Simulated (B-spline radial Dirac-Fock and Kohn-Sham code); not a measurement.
## Elastic scattering of 522 eV electrons by atomic rutherfordium

Method: relativistic (Dirac) partial waves in the static field of the Dirac-Fock atom with Furness-McCarthy exchange, without polarisation or absorption potentials. Computed with an atomic code on a B-spline grid.

| θ (°) | dσ/dΩ (a₀²/sr) | Sherman function |
| --- | --- | --- |
| 0 | 174 | 0.000 |
| 0.5 | 173 | 0.000 |
| 1 | 170 | 0.000 |
| 2 | 157 | -0.001 |
| 4 | 115 | -0.002 |
| 8 | 42.1 | -0.005 |
| 12 | 13.6 | -0.006 |
| 16 | 5.96 | 0.009 |
| 24 | 3.29 | 0.059 |
| 32 | 1.77 | 0.078 |
| 45 | 0.0805 | -0.559 |
| 60 | 0.972 | 0.023 |
| 75 | 0.315 | 0.210 |
| 90 | 0.172 | -0.449 |
| 105 | 0.445 | -0.241 |
| 120 | 0.0193 | -0.419 |
| 135 | 0.198 | 0.201 |
| 150 | 0.0263 | 0.270 |
| 165 | 0.526 | -0.045 |
| 180 | 1.40 | 0.000 |

The total elastic cross section is 14.5 a₀², the first transport cross section 3.65 a₀² and the second, weighted with (3/2) sin²θ, 5.01 a₀². The mean deflection is ⟨1 − cos θ⟩ = 0.251, and 10 % of the collisions scatter beyond 90°.

On this grid of angles the cross section has minima near 45°, 90°, 120°, 150°, from interference among the few low partial waves with large phase shifts.
